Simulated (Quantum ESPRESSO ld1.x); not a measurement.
P+, 14 electrons, occupied as [Ne] 3s2 3p2.

Calculated with ld1.x of Quantum ESPRESSO 7.5: Dirac Kohn-Sham, PBE, spin-unpolarised, spherical densities, point nucleus; open shells are shared between the two j in proportion to 2j + 1; speed of light set to 205.554 atomic units (1.5 times the physical value, a model run).

Energy parts (eV):
total: -9280.9
kinetic: 9289.4
electron-nucleus: -21977.1
Hartree: 4023.9
exchange-correlation: -617.2

Orbitals (lengths in bohr, moments of r in powers of bohr; <r^-3> diverges for s and p1/2):
1s1/2: occ. 2; eigenvalue (eV) -2091.40; <r^2> 0.01450; <1/r> 14.60
2s1/2: occ. 2; eigenvalue (eV) -184.099; <r^2> 0.3231; <1/r> 2.815
2p1/2: occ. 2; eigenvalue (eV) -135.419; <r^2> 0.2948; <1/r> 2.714
2p3/2: occ. 4; eigenvalue (eV) -135.012; <r^-3> 62.86; <r^2> 0.2959; <1/r> 2.706
3s1/2: occ. 2; eigenvalue (eV) -23.2413; <r^2> 3.835; <1/r> 0.7491
3p1/2: occ. 0.666667; eigenvalue (eV) -14.2408; <r^2> 5.358; <1/r> 0.6300
3p3/2: occ. 1.33333; eigenvalue (eV) -14.2117; <r^-3> 4.543; <r^2> 5.373; <1/r> 0.6289

The highest occupied level is 3p3/2 at -14.212 eV. The density falls to 0.001 e/bohr^3 at r = 3.84 bohr.

Cost: the calculation behind this took 0.73 s of wall time on one thread (processor not recorded).
